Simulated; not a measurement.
All-electron atom: Pu II in [Rn] 5f5.5 7s0.5 7p1 (fractional occupations, a model configuration). Calculated with a radial shooting solver on a logarithmic mesh with Libxc functionals: scalar-relativistic Kohn-Sham, PBEsol, spin-polarised, spherical densities, finite nucleus; open shells are filled with parallel spins first (spin-orbit coupling, left out, can overturn this in heavy ions); Fermi nuclear charge, rms radius 5.8948 fm.

Normalised radial functions P(r) = r R(r), r in bohr:

```
   r/bohr * 7s up, o 7p up (the largest magnitude, 0.609, reaches the edge; | marks zero, & curves that meet)
 0.002706                             o *
 0.003756                             o *
 0.005173                             o *
 0.007181                             |o*
 0.009969                             |&
  0.01373                             * o
  0.01906                            *| o
  0.02646                          *  | o
  0.03643                          *  | o
  0.05058                           * |o
  0.07021                            o| *
  0.09669                          o  |   *
   0.1342                           o |  *
   0.1848                          *  | o
   0.2566                       *     |    o
   0.3562                             |&
   0.4905                       o     |        *
   0.6809                        o    |  *
   0.9453                  *          |   o
    1.302                 *           |          o
    1.807                             |    *o
    2.509                    o        |                      *
    3.455        o                    |                          *
    4.796      o                      |                 *
    6.604               o             |      *
    9.168                         o   |*
    12.73                            o*
```

7s up: eigenvalue -10.931 eV, 6 radial nodes at r = 0.0148, 0.0611, 0.157, 0.343, 0.727, 1.67 bohr, <r> = 3.60 bohr, 90 % of the charge inside 5.16 bohr. 7p up: eigenvalue -6.570 eV, 5 radial nodes at r = 0.0578, 0.164, 0.375, 0.832, 2.09 bohr, <r> = 4.73 bohr, 90 % of the charge inside 6.75 bohr.

Time and hardware: the run behind this took 0.29 s (wall time) on one thread (processor not recorded).
